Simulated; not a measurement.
`C=C[Si](F)(F)Cl`, 9 atoms. The species carries charge 0 and has multiplicity 1. All runs use 4 threads of a server CPU on a shared host. Correlated methods freeze the cores.

(1) Give the basis size and wall time and peak host memory of each of these runs. RKS BHLYP-D4/def2-TZVPP energy; RKS PBE0-D4/def2-TZVP relaxation (8 steps); RKS PBE0-D4/def2-QZVPP energy; RKS ωB97M-V/def2-QZVPP energy; RHF-MP2/def2-QZVPP energy; RKS PBE0-D4/def2-TZVP frequencies; direct RPA on PBE orbitals/def2-TZVPP energy; RKS PBE0-D4/def2-SVP energy; RKS PBE-QIDH (frozen core)/def2-TZVPP energy; RKS ωB97M-V/def2-SVP energy; RKS r2SCAN0-D4/def2-TZVPP energy; RKS PBE-D4/def2-TZVPP energy and forces. (An estimate is asked.)

## Answers

(1) The calculation gave: Other jobs shared the machine, so times are rough.

```json
{"level": "RKS PBE0-D4/def2-SVP", "job": "energy", "functions": "107", "wall time": "1.1 s", "peak host memory (GiB)": "0.22"}
{"level": "RKS PBE-D4/def2-TZVPP", "job": "energy and forces", "functions": "250", "wall time": "2.5 s", "peak host memory (GiB)": "0.34"}
{"level": "RKS BHLYP-D4/def2-TZVPP", "job": "energy", "functions": "250", "wall time": "3.3 s", "peak host memory (GiB)": "0.72"}
{"level": "RKS ωB97M-V/def2-SVP", "job": "energy", "functions": "107", "wall time": "4.9 s", "peak host memory (GiB)": "0.33"}
{"level": "direct RPA on PBE orbitals/def2-TZVPP", "job": "energy", "functions": "250", "wall time": "5 s", "peak host memory (GiB)": "0.58"}
{"level": "RKS r2SCAN0-D4/def2-TZVPP", "job": "energy", "functions": "250", "wall time": "5.5 s", "peak host memory (GiB)": "0.71"}
{"level": "RKS PBE-QIDH (frozen core)/def2-TZVPP", "job": "energy", "functions": "250", "wall time": "6 s", "peak host memory (GiB)": "0.66"}
{"level": "RKS PBE0-D4/def2-QZVPP", "job": "energy", "functions": "458", "wall time": "9 s", "peak host memory (GiB)": "1.8"}
{"level": "RKS ωB97M-V/def2-QZVPP", "job": "energy", "functions": "458", "wall time": "19 s", "peak host memory (GiB)": "2.1"}
{"level": "RHF-MP2/def2-QZVPP", "job": "energy", "functions": "458", "wall time": "20 s", "peak host memory (GiB)": "2.6"}
{"level": "RKS PBE0-D4/def2-TZVP", "job": "relaxation (8 steps)", "functions": "216", "wall time": "34 s", "peak host memory (GiB)": "0.62"}
{"level": "RKS PBE0-D4/def2-TZVP", "job": "frequencies", "functions": "216", "wall time": "2.5 min", "peak host memory (GiB)": "0.62"}
```
